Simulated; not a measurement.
# What each rung costs, and what it gives

Saddle point of CH$_{5}$BFN, closed shell (CH₅BFN ([CH3][B]([NH2])[F]) → CH₄BN ([CH3][B][NH]) + HF; bonds formed: F2–H4; bonds broken: B1–F2, N3–H4), PBE0-D4/def2-TZVP structure:

```
9
angstrom
B 0.0376 -0.2915 -0.0264
F 0.1951 -0.1229 1.8399
N 0.2276 -1.5739 0.1114
H 0.2935 -1.1113 1.4530
C -0.2112 1.1033 -0.6124
H 0.2776 -2.3670 -0.4958
H 0.6153 1.7754 -0.3716
H -1.1243 1.5374 -0.1996
H -0.3113 1.0503 -1.6986
```

Barriers are electronic and count from the start structure reached by relaxing down the imaginary mode.

Program: an electronic-structure code. Basis: as named in each row. Cores are frozen in the correlated methods. B3LYP uses VWN-RPA correlation. Extrapolation: Hartree–Fock as exp(−7.88 √X), correlation as X^−2.97.

Times are rough, for one single point on 2 threads of a shared host (Arm Neoverse V1).

The estimate by CCSD(T) at an estimated basis limit (MP2 extrapolated from triple and quadruple zeta, plus CCSD(T) − MP2 in triple zeta) is 306.1 kJ/mol.

| method | basis | time (s) | barrier (kJ/mol) | method less estimate |
| --- | --- | --- | --- | --- |
| HF | STO-3G | under 1 | 472.7 | 166.5 |
| PBE-D4 | STO-3G | under 1 | 326.8 | 20.7 |
| SPW92 | def2-SVP | under 1 | 276.9 | -29.3 |
| B3LYP-D4 | 6-31G | under 1 | 304.4 | -1.7 |
| PBE-D4 | def2-SVP | under 1 | 280.1 | -26.0 |
| PBE0-D4 | def2-SVP | under 1 | 303.2 | -3.0 |
| SPW92 | def2-TZVPP | 1 | 272.3 | -33.9 |
| PBE-D4 | def2-TZVPP | 2 | 276.7 | -29.4 |
| BLYP-D4 | def2-TZVPP | 2 | 278.8 | -27.3 |
| BHLYP-D4 | def2-TZVPP | 2 | 325.7 | 19.6 |
| B3LYP-D4 | def2-TZVPP | 2 | 298.7 | -7.4 |
| PBE0-D4 | def2-TZVPP | 3 | 301.0 | -5.1 |
| CCSD(T) | def2-SVP | 3 | 312.9 | 6.7 |
| CAM-B3LYP-D4 | def2-TZVPP | 3 | 305.8 | -0.4 |
| r2SCAN-D4 | def2-TZVPP | 4 | 296.0 | -10.1 |
| wB97M-V | def2-SVP | 4 | 303.0 | -3.2 |
| r2SCAN0-D4 | def2-TZVPP | 4 | 311.6 | 5.5 |
| B2PLYP | def2-TZVPP | 5 | 302.6 | -3.6 |
| PBE-QIDH | def2-TZVPP | 5 | 313.4 | 7.2 |
| RPA on PBE | def2-TZVPP | 5 | 303.7 | -2.4 |
| wB97X-V | def2-TZVPP | 8 | 307.9 | 1.7 |
| wB97M-V | def2-TZVPP | 8 | 300.5 | -5.6 |
| B97M-V | def2-TZVPP | 8 | 310.6 | 4.5 |
| MP2 | def2-QZVPP | 20 | 301.6 | -4.5 |
| CCSD(T) | def2-TZVPP | 69 | 308.0 | 1.8 |

All methods are single points on the PBE0-D4 structures.

The T1 diagnostic stays at or below 0.015.

Labels in which every atom is bracketed show which atoms are joined, not bond orders.
